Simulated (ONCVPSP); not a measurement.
**actinium: ONCV pseudisation with PBE, scalar-relativistic reference atom.**

* Element: Ac (Z = 89)
* Generator: ONCVPSP 4.0.1
* Type: optimised norm-conserving Vanderbilt (ONCV)
* Functional: PBE
* Relativity: scalar-relativistic
* Frozen core: [Xe] 4f14 5d10
* Valence charge: 11
* Reference configuration: 6s2 6p6 6d1 7s1 (charge +1)
* Partial waves: 6s+7s: rc 2.50 bohr, ncon 4, nbas 7, qcut 3.9 1/bohr, 2 projectors; 6p: rc 3.05 bohr, ncon 4, nbas 7, qcut 5 1/bohr, 1 projector; 6d: rc 4.00 bohr, ncon 4, nbas 9, qcut 3.2 1/bohr, 2 projectors, debl 1.4 Ha; f scattering state at 0.33 Ha: rc 2.50 bohr, ncon 4, nbas 7, qcut 4.6 1/bohr, local
* Local potential: the f channel
* Core correction: Teter function, fcfact 3.75, rcfact 1.1

In the f channel the program set the typed energies aside and used -0.206 Ha.

All-electron outer shells of the reference configuration (PBE, scalar-relativistic, ld1.x):

| shell | level (eV) | outermost node (bohr) | outermost maximum (bohr) |
| --- | --- | --- | --- |
| 6s | -46.37 | 0.84 | 1.45 |
| 6p | -25.87 | 0.95 | 1.75 |
| 7s | -8.67 | 1.89 | 3.57 |
| 6d | -7.45 | 1.17 | 2.55 |

(1) Estimate the cutoffs (Ha) at which the residual kinetic energy of the hardest occupied pseudo-wave falls to 1 and 0.1 mHa per electron.

(2) What does a ghost test show?

(3) Tests: 6s2 6p6 6d1 7s2; 6s2 6p6 6d1 7s0; 6s2 6p6 6d0 7s0; 6s2 6p6 6d0 7s2. Which has the largest error in its energy relative to the reference configuration, and how large is it?

## Answers

(1) 6.7 Ha and 13 Ha. The cutoffs count occupied waves only; projector 1 of the f channel, the hardest unoccupied one, needs 30 Ha at the loose tolerance.

(2) Ghosts flagged at negative energy: s at -144.0 eV, p at -10.6 eV; GHOST(+) flagged for d at 69.6 eV. A true bound ghost makes a file unfit for plane-wave use.

(3) 6s2 6p6 6d0 7s0, with +11 meV (all-electron minus pseudo) on +28.33 eV.

Run time: the ONCVPSP run behind this needed 7.4 s (wall time) on one thread (processor not recorded).
